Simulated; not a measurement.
Reaction (formal exchange of groups at a B–C bond): `BC(F)(F)F` + `OC([SiH3])[SiH2]Cl` → `BC([SiH3])[SiH2]Cl` + `OC(F)(F)F`

Gas-phase electronic energies from the program, PBE0-D4/def2-TZVP geometries. CBS: MP2 limit from def2 TZ/QZ plus the TZ coupled-cluster correction, frozen cores. Functionals use def2-TZVPP. B3LYP here is the variant with VWN-RPA as its local correlation; programs differ in this. Each species was taken in one conformer, which may not be the lowest.

`BC(F)(F)F`:

```xyz
7

B    -0.713   -0.132   -0.636
C     0.434    0.068    0.457
F     0.143    0.946    1.426
F     0.836   -1.057    1.064
F     1.499    0.560   -0.224
H    -1.437    0.781   -0.867
H    -0.762   -1.166   -1.220
```

`OC([SiH3])[SiH2]Cl`:

Cartesian coordinates in Å:
```
O -1.383 0.349 -1.024
C -0.281 -0.319 -0.414
Si 1.305 0.484 -1.060
Si -0.395 -0.260 1.460
Cl -2.317 -0.862 1.933
H -2.198 0.025 -0.624
H -0.239 -1.380 -0.710
H 1.380 0.350 -2.536
H 1.345 1.918 -0.681
H 2.458 -0.222 -0.437
H 0.558 -1.196 2.102
H -0.231 1.113 1.991
```

`BC([SiH3])[SiH2]Cl`:

Z-matrix (Å, degrees):
```
C
Si 1 1.898
Si 1 1.858 2 106.0
B 1 1.536 2 101.4 3 119.8
H 1 1.093 2 108.0 3 -119.2
H 2 1.487 1 109.9 3 -25.1
H 2 1.488 1 111.0 3 -144.9
H 2 1.484 1 108.9 3 95.3
Cl 3 2.061 1 110.0 2 -175.6
H 3 1.484 1 111.5 2 -57.4
H 3 1.480 1 110.1 2 65.5
H 4 1.200 1 119.5 2 -67.7
H 4 1.196 1 121.6 2 109.1
```

`OC(F)(F)F`:

Cartesian coordinates in Å:
```
O -0.547 0.935 0.130
C 0.116 -0.230 0.154
F -0.509 -1.185 -0.549
F 0.216 -0.629 1.408
F 1.349 -0.124 -0.360
H -0.625 1.233 -0.783
```

Problem. Is it downhill or uphill in electronic energy at CCSD(T)/CBS, and by how much? (An estimate is asked.)

Solution. Computed: Downhill: ΔE = -152.4 kJ/mol.

Problem. What do these levels give: PBE0-D4, B3LYP-D4, ωB97X-V, PBE, r2SCAN, MP2/def2-TZVPP, CCSD/def2-TZVPP, CCSD(T)/def2-TZVPP, HF/def2-QZVPP, MP2/def2-QZVPP, HF/CBS(def2), CCSD/CBS(def2)? (Estimate.)

Solution. Computed: PBE0-D4 -159.5, B3LYP-D4 -140.6, ωB97X-V -149.4, PBE -143.6, r2SCAN -159.0, MP2/def2-TZVPP -165.3, CCSD/def2-TZVPP -156.1, CCSD(T)/def2-TZVPP -156.9, HF/def2-QZVPP -154.4, MP2/def2-QZVPP -162.6, HF/CBS(def2) -154.4, CCSD/CBS(def2) -151.6 kJ/mol.

Largest T1 diagnostic among the species: 0.013.

From PBE to PBE0 (25 % exact exchange), in def2-TZVPP and without D4, ΔE moves by −13.8 kJ/mol. The D4 term adds −3.7 kJ/mol with B3LYP and −2.0 kJ/mol with PBE0; it sums over pairs of atoms, weighted by their polarisabilities, and B3LYP, whose exchange is more repulsive, gets the larger term.

Wall times of runs on species here (6 to 13 atoms): PBE0-D4/def2-TZVPP single point (4 runs), 1.6 to 6 s each; B3LYP-D4/def2-TZVPP single point (4 runs), 2.4 to 9 s each; wB97X-V/def2-TZVPP single point (4 runs), 4.1 to 14 s each; PBE0-D4/def2-TZVP relaxation (4 runs), 16 s to 2.7 min each; PBE0-D4/def2-TZVP vibrational analysis (3 runs), 60 s to 3.6 min each; CCSD(T)/def2-TZVPP single point (4 runs), 26 s to 5.3 min each. They ran on 2 to 4 threads of Arm Neoverse V1 (where recorded). Some hosts were shared, and the program was a development build.
